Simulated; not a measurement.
Task: The mean radii <r> (bohr) of the occupied orbitals of an atom or ion are listed with their occupations. Calculated with a radial shooting solver on a logarithmic mesh with Libxc functionals: Dirac Kohn-Sham, LDA (Slater exchange, Perdew-Wang correlation), spin-unpolarised, spherical densities, finite nucleus; Fermi nuclear charge, rms radius of each element as measured or else 0.836 A^(1/3) + 0.57 fm.

| orbital | occ. | <r> |
|---|---|---|
| 1s1/2 | 2 | 0.01389 |
| 2s1/2 | 2 | 0.05754 |
| 2p1/2 | 2 | 0.04662 |
| 2p3/2 | 4 | 0.05671 |
| 3s1/2 | 2 | 0.1498 |
| 3p1/2 | 2 | 0.1407 |
| 3p3/2 | 4 | 0.1589 |
| 3d3/2 | 4 | 0.1370 |
| 3d5/2 | 6 | 0.1424 |
| 4s1/2 | 2 | 0.3260 |
| 4p1/2 | 2 | 0.3244 |
| 4p3/2 | 4 | 0.3608 |
| 4d3/2 | 4 | 0.3580 |
| 4d5/2 | 6 | 0.3690 |
| 4f5/2 | 6 | 0.3597 |
| 4f7/2 | 8 | 0.3652 |
| 5s1/2 | 2 | 0.6827 |
| 5p1/2 | 2 | 0.7112 |
| 5p3/2 | 4 | 0.7912 |
| 5d3/2 | 4 | 0.8919 |
| 5d5/2 | 6 | 0.9207 |
| 6s1/2 | 2 | 1.510 |
| 6p1/2 | 2 | 1.689 |
| 6p3/2 | 4 | 1.922 |
| 7s1/2 | 2 | 3.743 |
| 5f5/2 | 2 | 1.540 |

Name the element and its charge. Open shells, if any, fill j = l - 1/2 first.

Result: Z = 91, protactinium, charge +1: Pa+ in [Rn] 5f2 7s2. The 1s radius gives Z: for a bare nucleus <r> = (2 gamma + 1)/(2Z) with gamma = sqrt(1 - (Z/c)^2), 0.01371 bohr for Z = 91, and screening makes it slightly larger (0.01389 here). The occupations add up to 90, and the charge is Z minus that.

Cost: the run behind this took 0.25 s of wall time on one thread (processor not recorded).
